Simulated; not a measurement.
CH₂FNOSi (`O=C1N[SiH]1F`). Charge 0, multiplicity 1.

```tsv
atom	x (Å)	y (Å)	z (Å)
O1	1.497	1.234	-1.205
C2	0.705	0.622	-0.558
N3	0.566	-0.692	-0.159
Si4	-0.771	0.179	0.465
F5	-2.206	-0.138	-0.133
H6	1.167	-1.489	-0.337
H7	-0.957	0.284	1.926
```

Problem. What are the harmonic wavenumbers in cm⁻¹ at PBE0-D4/def2-TZVP (finite differences of forces, unscaled)? (Estimate.)

Solution. The program gave: 151, 274, 396, 480, 569, 671, 699, 734, 842, 946, 1115, 1177, 1898, 2259, 3541.

Problem. Is this a minimum?

Solution. Yes, all 15 modes are real.

Problem. Give the ideal-gas thermochemistry at 298.15 K and 1 bar (rigid rotor, harmonic oscillator; point group C1, symmetry number 1).

Solution. Zero-point energy 94.2 kJ/mol; H(298) − E = 110.2 kJ/mol; entropy 305.9 J/(mol·K), of which translation 165.1, rotation 108.3, vibration 32.4; G(298) − E = 19.0 kJ/mol.

Problem. Rotational constants (cm⁻¹)?

Solution. 0.3819, 0.08761, 0.08114.

Wall-clock times of runs on this molecule (7 atoms): PBE0-D4/def2-TZVP relaxation, 26 s; PBE0-D4/def2-TZVP vibrational analysis, 85 s. They ran on 2 threads of Arm Neoverse V2. The hosts were shared with other jobs. The program was a development build.
